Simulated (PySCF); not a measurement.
Ga(F)(OH)2(OH2) (FGaH4O3), SMILES O.[OH][Ga]([OH])[F] (of its parts, which are bonded in the computed structure), neutral, multiplicity 1.

The structure is a stationary point at ωB97X-D3(BJ)/def2-SVP. The structure was generated by enumeration; whether it is a known compound was not checked. One conformer was computed; it need not be the lowest.

Computed with TDA-PBE/def2-SVPD in PySCF.

Vertical excitations. Isolated molecule, no solvent.

```tsv
state	energy (eV)	λ (nm)	f	main pairs
S1	5.41	229	0.003	HOMO→LUMO 100 %
S2	5.71	217	0.050	HOMO−1→LUMO 98 %
S3	6.21	200	0.072	HOMO−2→LUMO 93 %
S4	6.59	188	0.022	HOMO−3→LUMO 94 %
S5	6.76	183	0.019	HOMO→LUMO+1 88 %
S6	6.93	179	0.036	HOMO−4→LUMO 56 %, HOMO−1→LUMO+1 40 %
S7	6.99	177	0.043	HOMO−1→LUMO+1 50 %, HOMO−4→LUMO 40 %
S8	7.07	175	0.022	HOMO−5→LUMO 96 %
S9	7.38	168	0.039	HOMO→LUMO+2 72 %, HOMO−2→LUMO+1 26 %
S10	7.41	167	0.018	HOMO−2→LUMO+1 66 %, HOMO→LUMO+2 24 %
T1	5.20	238	0	HOMO→LUMO 99 %
T2	5.42	229	0	HOMO−1→LUMO 99 %
T3	5.84	212	0	HOMO−2→LUMO 99 %
T4	6.32	196	0	HOMO−3→LUMO 98 %
```
Triplets are in the Tamm–Dancoff approximation.
